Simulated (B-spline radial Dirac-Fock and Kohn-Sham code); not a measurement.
Elastic and transport cross sections of hassium for positrons

Model: relativistic (Dirac) partial waves in the static field of the Dirac-Fock atom, without polarisation or absorption potentials. Program: an atomic code on a B-spline grid. Below a few hundred eV the neglected polarisation potential matters, most of all at small angles. σ_tr1 and σ_tr2 weight the cross section with 1 − P₁ and 1 − P₂ of cos θ; "backward" is the share scattered beyond 90°.

| energy (eV) | σ (a₀²) | σ_tr1 (a₀²) | σ_tr2 (a₀²) | σ/σ_tr1 | backward (%) |
| --- | --- | --- | --- | --- | --- |
| 111 | 22.6 | 5.23 | 8.66 | 4.31 | 7.0 |
| 127 | 21.7 | 4.80 | 8.00 | 4.52 | 6.6 |
| 261 | 17.4 | 2.97 | 5.09 | 5.86 | 4.8 |
| 317 | 16.3 | 2.59 | 4.47 | 6.30 | 4.4 |
| 727 | 12.1 | 1.39 | 2.49 | 8.71 | 3.0 |
| 876 | 11.3 | 1.20 | 2.17 | 9.39 | 2.7 |
| 1290 | ? | ? | ? | ? | ? |
| 1470 | 9.18 | 0.783 | 1.45 | 11.7 | 2.1 |
| 2530 | 7.29 | 0.480 | 0.921 | 15.2 | 1.5 |
| 2610 | 7.19 | 0.466 | 0.896 | 15.4 | 1.4 |
| 12400 | 3.44 | 0.0882 | 0.187 | 39.0 | 0.44 |
| 12700 | 3.40 | 0.0857 | 0.182 | 39.6 | 0.43 |
| 31400 | 2.09 | 0.0275 | 0.0622 | 75.9 | 0.18 |
| 40800 | 1.80 | 0.0193 | 0.0445 | 93.3 | 0.14 |
| 56600 | 1.50 | 0.0123 | 0.0289 | 122 | 0.094 |
| 137000 | 0.932 | 0.00341 | 0.00851 | 274 | 0.030 |

Q: Fill in the row for 1.29 keV.

A: σ = 9.68 a₀², σ_tr1 = 0.875 a₀², σ_tr2 = 1.61 a₀², σ/σ_tr1 = 11.1, backward 2.2 %. The ratio σ/σ_tr1 is roughly the number of elastic collisions that randomise the direction.

Values without a named source are computed, but for edge energies of neutral atoms, which are taken from tables.
